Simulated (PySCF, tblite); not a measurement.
Isomers of C3H12N2SSi3, one GFN2-xTB conformer each. Single-point energies are computed at PBE0/pcSseg-1 (PySCF, gas phase, no added dispersion term), electronic only.

Question: Rank them by PBE0/pcSseg-1 energy, lowest first (kJ/mol).
A. `[CH3:1][CH2:2][S:3][Si@H:4]([NH2:5])[SiH2:6][SiH2:7][C:8]#[N:9]` with C1–C2–S3–Si4 -82°, C2–S3–Si4–N5 -52°, S3–Si4–N5–H 176° and -46°, S3–Si4–Si6–Si7 162°, Si4–Si6–Si7–C8 -9°
B. `[CH3:1][S:2][Si@@H:3]([NH2:4])[CH2:5][SiH2:6][SiH2:7][C:8]#[N:9]` with C1–S2–Si3–N4 175°, S2–Si3–N4–H 72° and -60°, S2–Si3–C5–Si6 175°, Si3–C5–Si6–Si7 60°, C5–Si6–Si7–C8 34°

Answer: B (0.0), A (38.7).

GFN2-xTB itself gives, in the same order: 5.5, 0.0. GFN2-xTB puts CCS[Si@H](N)[SiH2][SiH2]C#N lowest instead.

Q: Which frontier levels, dipoles and rotational constants go with these structures?

A: 
| SMILES | HOMO (eV, PBE0/pcSseg-1) | LUMO (eV) | dipole (D) | A, B, C (MHz) |
| --- | --- | --- | --- | --- |
| CS[Si@@H](N)C[SiH2][SiH2]C#N | -6.78 | -0.75 | 3.87 | 1420, 436.4, 375.3 |
| CCS[Si@H](N)[SiH2][SiH2]C#N | -6.93 | -1.13 | 1.54 | 1619, 404.1, 345.6 |

Q: What happens when harmonic zero-point energies from GFN2-xTB frequencies are added?

A: 
```
                      SMILES  ZPE (kJ/mol)  electronic (kJ/mol)  with ZPE (kJ/mol)
CS[Si@@H](N)C[SiH2][SiH2]C#N         369.8                  0.0                0.0
 CCS[Si@H](N)[SiH2][SiH2]C#N         373.1                 38.7               42.0
```

The zero-point energies span 3.3 kJ/mol. The order is unchanged.

Wall-clock times with 21 atoms in the input: PBE0/pcSseg-1 NMR shielding in PySCF (2 runs), 96 s to 2.3 min each. They ran on one thread of Arm Neoverse V1 or Intel Xeon at 2.5 GHz. The times give a sense of scale. The hosts were shared with other jobs, which can slow a run.
